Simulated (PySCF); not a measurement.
Intended: propyne (C₃H₄), singlet, at a GFN2-xTB geometry, PySCF with HF/6-31G*.

Here is a job for PySCF.
```python
from pyscf import gto, scf

mol = gto.M(
    atom='''
C     0.00251601   -0.00427449    0.21384286
C    -0.01028846   -0.01351722    1.40987627
C     0.00901665    0.01179166   -1.23156806
H    -0.03481017   -0.01436157    2.45813969
H    -0.01568984    1.04063331   -1.59024389
H     0.90833899   -0.47377787   -1.60942938
H    -0.86530420   -0.51649354   -1.61137288
''',
    basis='6-31g*',
    verbose=5,
)

mf = scf.RHF(mol)
mf.max_cycle = 2
mf.kernel()
mf.analyze()
```

Output, abridged:

```
1 C 3s          -0.00000   0.06110  -0.00000  -0.00447  -0.01479
1 C 2px          0.00608  -0.00388  -0.01546  -0.02800  -0.00108
1 C 2py          0.01115   0.00232  -0.02834   0.01528  -0.00055
1 C 2pz          0.00015  -0.01521  -0.00038  -0.00034   0.08420
1 C 3px         -0.00139   0.00301   0.01183   0.02150   0.00003
1 C 3py         -0.00255  -0.00122   0.02168  -0.01173   0.00030
1 C 3pz         -0.00003  -0.03081   0.00029  -0.00043  -0.02318
1 C 3dxy         0.08746   0.00058  -0.00454   0.00364  -0.00008
1 C 3dyz        -0.17778  -0.04128   0.48579  -0.26181   0.00519
1 C 3dz^2       -0.00416   0.71696   0.01142  -0.08459  -0.57783
1 C 3dxz        -0.09487   0.04480   0.26508   0.48368   0.01539
1 C 3dx2-y2      0.13146  -0.00121   0.00512  -0.01013  -0.00011
2 C 1s          -0.00000   0.00032  -0.00000  -0.00004   0.00042
2 C 2s           0.00000  -0.02875   0.00000   0.00315   0.00040
2 C 3s          -0.00000   0.00309   0.00000  -0.00190   0.02539
2 C 2px         -0.02886   0.00052   0.00180   0.00314   0.00005
2 C 2py         -0.05289   0.00030   0.00330  -0.00178   0.00003
2 C 2pz         -0.00072  -0.04308   0.00004   0.00513  -0.00473
2 C 3px         -0.06365  -0.00351  -0.01409  -0.02601   0.00016
2 C 3py         -0.11664   0.00221  -0.02581   0.01415  -0.00041
2 C 3pz         -0.00158  -0.02169  -0.00035   0.00292   0.02346
2 C 3dxy         0.41118   0.00938   0.04254   0.06777  -0.00009
2 C 3dyz         0.32044  -0.01491   0.32832  -0.17881   0.00471
2 C 3dz^2        0.00764  -0.43771   0.00773   0.05241  -0.22864
2 C 3dxz         0.18526   0.04646   0.18030   0.32753   0.00122
2 C 3dx2-y2      0.64702  -0.00671   0.07435  -0.04890   0.00007
3 H 1s          -0.00000  -0.03211   0.00000   0.00553  -0.01381
3 H 2s           0.00000   0.17181  -0.00000  -0.02577  -0.10029
4 H 1s           0.06789  -0.00831   0.00663  -0.00287  -0.00027
4 H 2s          -0.19339   0.01970  -0.04360   0.02280   0.00534
5 H 1s           0.00000  -0.00667  -0.00000   0.00876  -0.00030
5 H 2s          -0.00001   0.00927   0.00000  -0.05290   0.00536
6 H 1s          -0.06790  -0.00831  -0.00663  -0.00287  -0.00027
6 H 2s           0.19340   0.01970   0.04360   0.02280   0.00534
 ** Mulliken pop on meta-lowdin orthogonal AOs  **
 ** Mulliken pop  **
 ** Mulliken atomic charges  **
charge of    0C =     -0.05999
charge of    1C =     -0.17327
charge of    2C =     -0.33059
charge of    3H =      0.15538
charge of    4H =      0.13624
charge of    5H =      0.13600
charge of    6H =      0.13624
Dipole moment(X, Y, Z, Debye): -0.01968,  0.01660, -0.43203
```

### Question
Diagnose this run.

### Answer
max_cycle is too small for the SCF. The run doesn't converge: `SCF not converged.`. Mend: leave the default of 50.
```diff
 mf = scf.RHF(mol)
-mf.max_cycle = 2
 mf.kernel()
```
The mended run converges to -115.86294 Eh.
